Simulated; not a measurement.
Basis-set extrapolation for CH6AlClSi, SMILES `[CH3][Al]([SiH3])[Cl]` (PBE0-D4/def2-TZVP geometry, frozen core). Multiplicity 1, RHF reference.

|  | def2-TZVPP | def2-QZVPP |
| --- | --- | --- |
| HF | -1031.836305 | -1031.866813 |
| MP2 correlation | -0.569850 | -0.616102 |
| CCSD(T) correlation | -0.655650 | not run |

Energies in hartree. Use E(X) = E(∞) + A·exp(−7.88·√X) for Hartree–Fock and E(X) = E(∞) + B·X^(−2.97) for correlation, with X = 3 and 4, and add CCSD(T) minus MP2 of the smaller set to the MP2 limit.

Q: What is the CCSD(T) energy at the basis-set limit?

A: HF limit: -1031.866813 + (-0.030508) × 0.13774 = -1031.87102. MP2 limit: -0.616102 + (-0.046252) × 0.74074 = -0.65036. Higher-order term: -0.655650 − (-0.569850) = -0.08580. Total: -1032.60718 hartree, 302.5 kJ/mol below CCSD(T)/def2-TZVPP.

Wall times of runs on this molecule (10 atoms): PBE0-D4/def2-TZVPP single point, 1.9 s; PBE0-D4/def2-TZVP vibrational analysis, 76 s. They ran on 2 threads (processor not recorded). The program was a development build.
